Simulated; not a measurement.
Program: an electronic-structure code. Geometries: PBE0-D4/def2-TZVP. ΔE: electronic, gas phase. CCSD(T)/CBS adds triple-zeta CCSD(T) − MP2 to the extrapolated MP2 energy (def2 sets, frozen cores). DFT in def2-TZVPP. One conformer a species, not always the lowest.

`BCC(O)[SiH3]` + `[OH][Al]([OH])[F]` → `[OH][Al]([F])[O][SiH3]` + `BCCO`  (ligand exchange at the Si–C bond)

`BCC(O)[SiH3]`:

```xyz
14

B     0.456   -1.637   -1.562
C     0.108   -0.217   -1.029
C     0.107   -0.087    0.484
O    -0.904   -0.987    0.951
Si   -0.251    1.677    1.089
H     0.155   -1.961   -2.675
H     1.097   -2.396   -0.893
H    -0.826    0.168   -1.455
H     0.897    0.426   -1.459
H     1.092   -0.408    0.855
H    -0.882   -1.012    1.911
H    -1.508    2.177    0.475
H     0.869    2.594    0.737
H    -0.409    1.663    2.572
```

`[OH][Al]([OH])[F]`:

```xyz
6

O     0.889   -0.555   -1.216
Al   -0.100   -0.102    0.064
O     0.009    1.471    0.644
F    -1.154   -1.176    0.735
H     0.879   -1.432   -1.595
H    -0.523    1.795    1.368
```

`[OH][Al]([F])[O][SiH3]`:

```xyz
9

O     2.475    0.092    1.326
Al    1.311    0.760    0.315
F     1.624    2.240   -0.312
O    -0.118   -0.015   -0.063
Si   -1.577   -0.468   -0.622
H     2.377   -0.766    1.736
H    -2.571    0.615   -0.407
H    -1.494   -0.772   -2.075
H    -2.027   -1.687    0.101
```

`BCCO`:

Z-matrix (Å, degrees):
```
C
C 1 1.515
B 1 1.550 2 117.8
H 1 1.099 2 111.5 3 -130.0
H 1 1.107 2 108.9 3 116.3
O 2 1.413 1 113.7 3 -169.3
H 2 1.092 1 109.9 3 -51.2
H 2 1.099 1 109.9 3 66.1
H 3 1.199 1 121.5 2 13.5
H 3 1.197 1 120.0 2 -169.4
H 6 0.961 2 108.3 1 -59.4
```

| level | ΔE (kcal/mol) |
| --- | --- |
| PBE0-D4 | -28.8 |
| ωB97X-V | -30.4 |
| ωB97M-V | -30.0 |
| B2PLYP | -32.1 |
| HF/def2-QZVPP | -39.3 |
| SCS-MP2/def2-QZVPP | -32.4 |
| MP2/CBS(def2) | -30.7 |
| CCSD/CBS(def2) | -31.8 |

Q: What does CCSD(T)/CBS give? (Estimate.)

A: Computed: -30.6 kcal/mol. The listed levels differ from it by 1.8, 0.2, 0.6, -1.5, -8.7, -1.8, -0.1, -1.2 kcal/mol.

Largest T1 diagnostic among the species: 0.012.

The D4 term adds +1.5 kcal/mol with B3LYP and +0.8 kcal/mol with PBE0; it sums over pairs of atoms, weighted by their polarisabilities, and B3LYP, whose exchange is more repulsive, gets the larger term. In def2-TZVPP, CCSD(T) changes the Hartree–Fock value by +7.9 kcal/mol (the triples alone add +1.2 kcal/mol) and MP2 changes it by +7.8 kcal/mol. From PBE to PBE0 (25 % exact exchange), in def2-TZVPP and without D4, ΔE moves by −2.3 kcal/mol.

B3LYP here is the variant with VWN-RPA as its local correlation; programs differ in this.

CCSD(T)/CBS has its own doubt, a few kJ/mol and more with outer-core shells, so smaller differences from it don't rank the levels.

Wall times of runs on species here (6 to 14 atoms): PBE0-D4/def2-TZVPP single point (4 runs), 1.6 to 4.5 s each; B97M-V/def2-TZVPP single point (3 runs), 4 to 7.5 s each; wB97M-V/def2-TZVPP single point (4 runs), 6 to 17 s each; MP2/def2-QZVPP single point (4 runs), 11 to 54 s each; CCSD(T)/def2-TZVPP single point (4 runs), 27 s to 5.7 min each; PBE0-D4/def2-TZVP vibrational analysis (3 runs), 74 to 81 s each. They ran on 2 to 4 threads of various Arm Neoverse and Intel Xeon processors (where recorded). Some hosts were shared, and the program was a development build.
